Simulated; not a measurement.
`[SiH3][O][Mg][SH]` + `COB(N)Br` → `NB(Br)O[SiH3]` + `C[O][Mg][SH]`  (redistribution)

Isolated molecules relaxed with PBE0-D4/def2-TZVP; ΔE leaves out vibrations. CCSD(T)/CBS is the MP2 limit (def2-TZVPP, def2-QZVPP) plus CCSD(T) − MP2 in def2-TZVPP, frozen cores. Functionals use def2-TZVPP. B3LYP here is the variant with VWN-RPA as its local correlation; programs differ in this. For Br, Mg outer-core shells are correlated without core-valence functions, which leaves a few kJ/mol of doubt a bond. Scalar relativity is left out up to krypton. One conformer a species, not always the lowest.

`[SiH3][O][Mg][SH]`:

```xyz
8

Si   -0.376   -1.819    0.085
O    -0.148   -0.232   -0.090
Mg    0.108    1.525   -0.281
S     0.411    3.768   -0.548
H     0.875   -2.581   -0.204
H    -0.797   -2.156    1.476
H    -1.433   -2.320   -0.841
H     1.361    3.815    0.403
```

`COB(N)Br`:

Cartesian coordinates in Å:
```
C 1.147 -0.649 1.087
O 0.470 0.370 0.384
B -0.535 0.153 -0.492
N -1.148 1.222 -1.144
Br -1.174 -1.653 -0.885
H 0.459 -1.221 1.713
H 1.649 -1.335 0.400
H 1.891 -0.165 1.719
H -0.861 2.172 -0.982
H -1.897 1.104 -1.801
```

`NB(Br)O[SiH3]`:

Z-matrix (Å, degrees):
```
Si
O 1 1.655
H 1 1.482 2 105.8
H 1 1.483 2 110.5 3 118.9
H 1 1.483 2 110.5 3 -119.0
B 2 1.352 1 133.2 3 180.0
Br 6 1.958 2 119.8 1 -0.1
N 6 1.391 2 122.0 1 179.9
H 8 1.003 6 123.1 2 180.0
H 8 1.006 6 121.5 2 -0.0
```

`C[O][Mg][SH]`:

Cartesian coordinates in Å:
```
C 0.954 0.515 -1.414
O 0.115 0.147 -0.386
Mg -0.955 -0.322 0.923
S -2.366 -0.927 2.613
H 1.675 1.281 -1.095
H 1.533 -0.339 -1.792
H 0.395 0.931 -2.265
H -1.350 -1.286 3.417
```

```
             level  ΔE (kJ/mol)
         r2SCAN-D4         33.8
           PBE0-D4         32.5
          B3LYP-D4         31.2
           ωB97M-V         33.4
               PBE         32.4
            r2SCAN         34.0
    MP2/def2-QZVPP         36.1
SCS-MP2/def2-QZVPP         36.0
```

Q: What does CCSD(T)/CBS give? (Best estimate.)

A: the program gave: +36.0 kJ/mol. The listed levels differ from it by -2.2, -3.5, -4.8, -2.6, -3.6, -2.0, 0.1, 0.0 kJ/mol.

Largest T1 diagnostic among the species: 0.011.

CCSD(T)/CBS has its own doubt, a few kJ/mol and more with outer-core shells, so smaller differences from it don't rank the levels.

Wall-clock times of runs on species here (8 to 10 atoms): PBE0-D4/def2-TZVPP single point (4 runs), 1.5 to 4.9 s each on 2 to 4 threads; r2SCAN-D4/def2-TZVPP single point (4 runs), 2.2 to 7.5 s each on 2 to 4 threads; B97M-V/def2-TZVPP single point (3 runs), 4.5 to 12 s each on 2 to 4 threads; wB97M-V/def2-TZVPP single point (4 runs), 5.5 to 16 s each on 2 to 4 threads; PBE0-D4/def2-TZVP relaxation (4 runs), 14 to 43 s each on 2 to 4 threads, plus one NVIDIA H100 GPU for one of the runs; PBE0-D4/def2-TZVP vibrational analysis (3 runs), 52 s to 3.4 min each on 2 to 4 threads. They ran on AMD EPYC 7R13 or Arm Neoverse V1 (where recorded). Some hosts and some GPUs were shared, and the program was a development build.
